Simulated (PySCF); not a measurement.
Choosing a molecule for a target property.

Each SMILES stands for a single optimised conformer of the isolated species, non-relativistic unless stated. Electronic properties by PySCF.

Dipoles, sizes and rotational constants follow the conformer. The torsions of the flexible species, by atom-mapped SMILES:
- `[CH3:1][C@:2]([Cl:3])([CH2:4][F:5])[CH2:6][Cl:7]`: C1–C2–C4–F5 -59°, C1–C2–C6–Cl7 -176°
- `[F:1][C:2]([F:3])([F:4])/[CH:5]=[CH:6]\[CH2:7][CH2:8][Cl:9]`: F1–C2–C5–C6 -176°, C5–C6–C7–C8 100°, C6–C7–C8–Cl9 62°
- `[CH:1]#[C:2][C:3]#[C:4][CH2:5][Si@@H:6]1[CH2:7][C@H:8]1[F:9]`: C4–C5–Si6–C7 26°
- `[CH:1]#[C:2][P:3]([CH3:4])[C:5]([CH3:6])=[O:7]`: C2–P3–C5–C6 53°
- `[CH3:1][C@H:2]([F:3])[SiH2:4][NH2:5]`: C1–C2–Si4–N5 60°, H–N5–Si4–C2 180°, H–N5–Si4–C2 41°
- `[O:1]=[CH:2][C@@H:3]1[CH:4]=[CH:5][O:6][C:7]1=[O:8]`: O1–C2–C3–C4 -5°
- `[CH2:1]=[CH:2][C:3](=[O:4])[O:5][CH:6]=[C:7]=[O:8]`: C1–C2–C3–O4 0°, C2–C3–O5–C6 180°, C3–O5–C6–C7 180°

Task: Wanted: lowest singlet excitation between 6 eV and 6.5 eV (TDDFT PBE0/def2-SVPD) and HOMO energy above -8 eV (PBE0/def2-SVPD), at GFN2-xTB geometries. Which candidate meets both?
A. `FC(F)(F)/C=C\CCCl`
B. `F[C@H]([SiH2]N)C`
C. `C[NH+](C)C`
D. `O=C[C@@H]1C=COC1=O`
E. `C#CP(C)C(C)=O`
F. `C[C@](Cl)(CF)CCl`
G. `C#CC#CC[Si@@H]1C[C@H]1F`

Result: B. Computed values:
| species | lowest singlet excitation | HOMO energy |
| --- | --- | --- |
| C#CP(C)C(C)=O | 3.90 eV | -6.74 eV |
| O=C[C@@H]1C=COC1=O | 4.32 eV | -7.71 eV |
| C#CC#CC[Si@@H]1C[C@H]1F | 4.70 eV | -7.00 eV |
| F[C@H]([SiH2]N)C | 6.36 eV | -7.51 eV |
| FC(F)(F)/C=C\CCCl | 6.58 eV | -8.45 eV |
| C[C@](Cl)(CF)CCl | 7.02 eV | -8.57 eV |
| C[NH+](C)C | 10.35 eV | -16.21 eV |

Task: Wanted: smallest rotational constant between 1.4 GHz and 2 GHz (GFN2-xTB) and electronic spatial extent ⟨r²⟩ about the centre of nuclear charge below 1200 bohr² (PBE0/def2-SVPD), at GFN2-xTB geometries. Which candidate meets both?
A. `C#CP(C)C(C)=O`
B. `FC(F)(F)/C=C\CCCl`
C. `O=C(C=C)OC=C=O`
D. `C[C@H](F)[SiH2]N`
E. `C[C@](Cl)(CF)CCl`
F. `O=C[C@@H]1C=COC1=O`

Result: F. Computed values:
```csv
species,smallest rotational constant,electronic spatial extent ⟨r²⟩ about the centre of nuclear charge
FC(F)(F)/C=C\CCCl,0.585 GHz,1810 bohr²
O=C(C=C)OC=C=O,0.812 GHz,1287 bohr²
C[C@](Cl)(CF)CCl,1.087 GHz,1127 bohr²
C#CP(C)C(C)=O,1.356 GHz,928 bohr²
O=C[C@@H]1C=COC1=O,1.455 GHz,807 bohr²
C[C@H](F)[SiH2]N,2.464 GHz,601 bohr²
```

Task: Wanted: HOMO–LUMO gap between 6 eV and 10 eV (PBE0/def2-SVPD) and static isotropic polarisability below 70 au (PBE0/def2-SVPD), at GFN2-xTB geometries. Which candidate meets both?
A. `ClC[C@@](Cl)(CF)C`
B. `C#CC#CC[Si@@H]1C[C@H]1F`
C. `C#CP(C)C(C)=O`
D. `C[C@H](F)[SiH2]N`
E. `C[NH+](C)C`

Result: D. Computed values:
| species | HOMO–LUMO gap | static isotropic polarisability |
| --- | --- | --- |
| C#CP(C)C(C)=O | 5.67 eV | 87.4 au |
| C#CC#CC[Si@@H]1C[C@H]1F | 6.24 eV | 113.6 au |
| C[C@H](F)[SiH2]N | 7.79 eV | 60.9 au |
| ClC[C@@](Cl)(CF)C | 8.50 eV | 76.9 au |
| C[NH+](C)C | 11.78 eV | 41.4 au |

Run times: 8 timed runs behind this (TDDFT PBE0/def2-SVPD; inputs of 12 to 16 atoms) took 14 s to 1.7 min of wall time each (median 56 s), on one thread of various AMD EPYC, Arm Neoverse and Intel Xeon processors (where recorded). Some hosts were shared with other jobs.
